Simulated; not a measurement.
`CBCC[SiH3]` + H₂Se → `[SiH3]CC[SeH]` + `BC`  (substitution at a C–B bond)

Gas-phase electronic energies from the program, PBE0-D4/def2-TZVP geometries. CCSD(T)/CBS is the MP2 limit (def2-TZVPP, def2-QZVPP) plus CCSD(T) − MP2 in def2-TZVPP, frozen cores. This one scheme is used for every species. Functionals use def2-TZVPP. For Se outer-core shells are correlated without core-valence functions, which leaves a few kJ/mol of doubt a bond. Scalar relativity is left out up to krypton. Each species was taken in one conformer, which may not be the lowest.

`CBCC[SiH3]`:

Z-matrix (Å, degrees):
```
C
B 1 1.558
H 1 1.102 2 105.6
H 1 1.093 2 113.8 3 -114.7
H 1 1.093 2 115.0 3 117.5
C 2 1.559 1 122.9 3 -106.5
H 2 1.204 1 118.9 3 77.1
C 6 1.553 2 101.7 1 -92.6
H 6 1.093 2 114.1 1 150.0
H 6 1.095 2 113.9 1 24.9
Si 8 1.876 6 111.8 2 -179.4
H 8 1.096 6 110.8 2 -58.3
H 8 1.096 6 110.9 2 59.5
H 11 1.488 8 109.7 6 59.5
H 11 1.488 8 109.8 6 -59.6
H 11 1.489 8 111.4 6 -180.0
```

H₂Se:

Z-matrix (Å, degrees):
```
Se
H 1 1.467
H 1 1.467 2 91.2
```

`[SiH3]CC[SeH]`:

Cartesian coordinates in Å:
```
Si -0.592 1.520 0.772
C -0.546 -0.167 -0.063
C 0.853 -0.747 -0.130
Se 0.957 -2.538 -0.924
H 0.255 2.489 0.023
H -1.985 2.039 0.820
H -0.066 1.418 2.161
H -1.213 -0.846 0.477
H -0.965 -0.063 -1.070
H 1.537 -0.103 -0.683
H 1.275 -0.887 0.867
H 0.489 -2.114 -2.250
```

`BC`:

Cartesian coordinates in Å:
```
B 0.846 0.237 0.037
C -0.628 -0.238 0.024
H 1.213 1.086 0.798
H 1.636 -0.186 -0.760
H -1.161 -0.124 0.969
H -1.115 0.461 -0.680
H -0.791 -1.235 -0.389
```

**Question.** Is it downhill or uphill in electronic energy at CCSD(T)/CBS, and by how much? (Estimate.)

**Answer.** The program gave: Uphill: ΔE = +45.6 kJ/mol.

**Question.** What do these levels give: ωB97M-V, B2PLYP, r2SCAN, HF/def2-TZVPP, MP2/def2-QZVPP, MP2/CBS(def2)? (Estimate.)

**Answer.** Computed: ωB97M-V 48.7, B2PLYP 43.8, r2SCAN 49.8, HF/def2-TZVPP 40.5, MP2/def2-QZVPP 43.1, MP2/CBS(def2) 43.2 kJ/mol.

Largest T1 diagnostic among the species: 0.010.

Wall times of runs on species here (3 to 16 atoms): PBE0-D4/def2-TZVPP single point (4 runs), 0.56 to 3.5 s each on 2 to 4 threads; wB97M-V/def2-TZVPP single point (4 runs), 1.8 to 14 s each on 2 to 4 threads; MP2/def2-QZVPP single point (2 runs), 23 to 29 s each on 4 threads; CCSD(T)/def2-TZVPP single point (4 runs), 1.4 s to 3.7 min each on 2 to 4 threads. They ran on various AMD EPYC, Arm Neoverse and Intel Xeon processors (where recorded). Some hosts were shared with other jobs. The program was a development build.
